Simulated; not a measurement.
Task: Species: Hs. Configuration: [Rn] 5f14 6d6 7s2 (the NIST ground configuration). Calculated with a radial shooting solver on a logarithmic mesh with Libxc functionals: scalar-relativistic Kohn-Sham, BLYP, spin-polarised, spherical densities, finite nucleus; open shells are filled with parallel spins first (spin-orbit coupling, left out, can overturn this in heavy ions); Fermi nuclear charge, rms radius 5.97 fm (estimated from 0.836 A^(1/3) + 0.57 fm). Some entries of the table are withheld. Estimate them.

orbital,occ.,eigenvalue (hartree),<1/r> (bohr^-1),<r^2> (bohr^2)
1s down,1,-6399.413,170.6,0.0001598
1s up,1,-6399.413,170.6,0.0001598
2s up,1,-1279.592,40.31,0.002334
2s down,1,-1279.589,40.31,0.002334
2p up,3,-986.0042,29.84,0.002340
2p down,3,-986.0008,29.84,0.002340
3s up,1,-339.1924,14.50,0.01511
3s down,1,-339.1911,14.50,0.01511
3p up,3,-260.4010,11.65,0.01764
3p down,3,-260.3997,11.65,0.01764
3d up,5,-208.7099,10.56,0.01498
3d down,5,-208.7074,10.56,0.01498
4s up,1,-94.62456,6.352,0.06771
4s down,1,-94.62155,6.352,0.06771
4p up,3,-69.08534,5.268,0.08397
4p down,3,-69.08265,5.268,0.08397
4d up,5,-49.39704,4.727,0.09056
4d down,5,-49.39383,4.727,0.09055
4f up,7,-30.55450,4.376,0.08287
4f down,7,-30.55145,4.376,0.08287
5s up,1,-23.43382,2.991,0.2655
5s down,1,-23.42646,2.991,0.2656
5p up,3,-15.03225,2.478,0.3519
5p down,3,-15.02580,2.478,0.3519
5d up,5,-8.00471,2.104,0.4597
5d down,5,-7.99838,2.105,0.4593
6s up,1,-3.84579,1.316,1.176
6s down,1,-3.81558,1.323,1.166
6p up,3,-1.74645,1.005,1.892
6p down,3,-1.69002,1.013,1.871
5f up,7,-1.56810,1.625,0.7603
5f down,7,-1.55347,1.631,0.7514
7s up,1,-0.29731,0.4608,8.586
7s down,1,-0.24829,0.4406,9.432
6d up,5,-0.21008,(1),5.064
6d down,1,-0.14360,(2),5.668

Result: 
(1) 6d up <1/r> (bohr^-1): 0.6280
(2) 6d down <1/r> (bohr^-1): 0.6108

Run time: the run behind this needed 0.36 s on one thread (processor not recorded).
